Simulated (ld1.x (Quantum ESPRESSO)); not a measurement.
# Building the PAW potential for francium (Fr) (LDA (PZ), non-relativistic).

* Element: Fr (Z = 87)
* Generator: ld1.x (Quantum ESPRESSO) 7.5
* Type: PAW
* Functional: LDA (PZ)
* Relativity: non-relativistic
* Frozen core: [Xe] 4f14 5d10
* Valence charge: 9
* Reference configuration: 6s2 6p6 6d0.5 7s0.5 7p0
* Partial waves: 6s (bound): rcut 2.55, rcutus 3.20 bohr; 7s (bound): rcut 2.55, rcutus 3.20 bohr; 6p (bound): rcut 3.25, rcutus 3.70 bohr; 7p (bound, empty): rcut 3.25, rcutus 3.70 bohr; 6d (bound): rcut 3.20, rcutus 3.50 bohr; 6d channel at 2.15 Ry: rcut 3.20, rcutus 3.50 bohr
* Local potential: all-electron potential smoothed inside 3.45 bohr (lloc = -1)
* Core correction: a·sin(br)/r model core, default radius (ld1.x builds one for every PAW set, though the input has nlcc=.false.)
* Augmentation charge: BESSEL, radius 1.95 bohr

All-electron outer shells of the reference configuration (LDA (PZ), non-relativistic, ld1.x):

| shell | level (eV) | outermost node (bohr) | outermost maximum (bohr) |
| --- | --- | --- | --- |
| 5p | -134.97 | 0.47 | 0.82 |
| 5d | -63.88 | 0.47 | 0.90 |
| 6s | -22.55 | 0.99 | 1.77 |
| 6p | -12.36 | 1.05 | 2.01 |
| 7s | -1.94 | 2.39 | 5.12 |
| 7p | -0.78 | 2.86 | 7.09 |
| 6d | -0.74 | 1.26 | 3.39 |

Calculated quality:

- Configuration tests: test run stopped at test 5 of 9 (negative rho)
- Lowest eigenvalue of the overlap operator: -2.29 (d channel); it is negative, so in a basis up to 400 Ry S is not positive definite and the file is unfit for use

The ghost test of this file was not conclusive. Its overlap operator is not positive definite in a basis up to 400 Ry (lowest eigenvalue p -2.19, d -2.29), so the file is unfit for use: the generalised eigenproblem breaks down once the basis is large enough, and its test numbers describe a broken file.

Generation and tests took about 1.9 s on one core of a shared server CPU.
